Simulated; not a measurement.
The astatine ion At+ inside a hard spherical wall (all orbitals vanish at R), configuration held at [Hg] 6p4 and not refilled when levels cross. All-electron calculation, scalar-relativistic Kohn-Sham, PBEsol, spin-polarised, spherical densities, finite nucleus; open shells are filled with parallel spins first (spin-orbit coupling, left out, can overturn this in heavy ions); Fermi nuclear charge, rms radius 5.5391 fm. Program: a radial shooting solver on a logarithmic mesh with Libxc functionals. Eigenvalues in eV for spin up, with the zero of energy where the potential of the charges vanishes at infinity; a dash marks a level that is unbound or too diffuse for the functional's potential to be trusted. A positive occupied level is held by the wall or, in an anion where self-interaction has pushed it up, behind a barrier. The pressure on the wall is -dE/dV.

| R (bohr) | E (hartree) | kinetic (hartree) | e(5p) | e(5d) | e(6s) | e(6p) | e(7s, empty) | e(6d, empty) | pressure (GPa) |
|---|---|---|---|---|---|---|---|---|---|
| free | -22853.6510 | 26087.643 | -125.79 | -48.637 | -28.412 | -15.082 | -5.536 | - | 0 |
| 20 | -22853.6510 | 26087.643 | -125.79 | -48.637 | -28.412 | -15.082 | -5.536 | - | < 0.0001 |
| 10 | -22853.6510 | 26087.643 | -125.79 | -48.637 | -28.411 | -15.081 | -5.446 | -3.852 | 0.000377 |
| 6 | -22853.6389 | 26087.755 | -125.41 | -48.262 | -28.105 | -14.757 | -2.267 | -2.079 | 1.35 |
| 4 | -22853.2816 | 26089.889 | -121.09 | -44.164 | -24.661 | -10.205 | 17.377 | 8.139 | 93.6 |
| 3.5 | -22852.7593 | 26092.500 | -117.46 | -40.776 | -21.296 | -5.415 | 34.102 | 16.901 | 306 |
| 3 | -22851.4012 | 26098.692 | -110.92 | -34.733 | -14.056 | 4.830 | 65.911 | 33.890 | 1120 |
| 2 | -22834.3005 | 26166.188 | -70.926 | 5.758 | 55.622 | 95.598 | 284.62 | 156.37 | 27900 |

Cost: 8 timed runs behind this took 0.21 to 0.24 s of wall time each (median 0.22 s), on one thread (processor not recorded).
